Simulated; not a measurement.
Task: Coulomb parameter of the 4f shell of neutral europium in the model configuration [Xe] 4f5 6s2 6p2, as a second difference U = [E(n + 0.5) + E(n - 0.5) - 2 E(n)] / (0.5)^2 with all orbitals relaxed. "Bare": the charge of the atom changes with n. "Screened": the 6p shell takes up the change at fixed total charge, which measures U(4f,4f) + U(6p,6p) - 2 U(4f,6p). Method: scalar-relativistic Kohn-Sham, PBEsol, spin-unpolarised, spherical densities, point nucleus; computed with a radial shooting solver on a logarithmic mesh with Libxc functionals. Estimate both.

Result: U(bare) = 16.116 eV, U(screened by 6p) = 10.064 eV, against the Slater integral F0(4f,4f) = 30.309 eV with frozen orbitals. The step up makes a negative ion, whose loosely bound charge lowers the bare value.

Time and hardware: 5 timed runs behind this needed 0.19 to 0.2 s of wall time each (median 0.2 s), on one thread (processor not recorded).
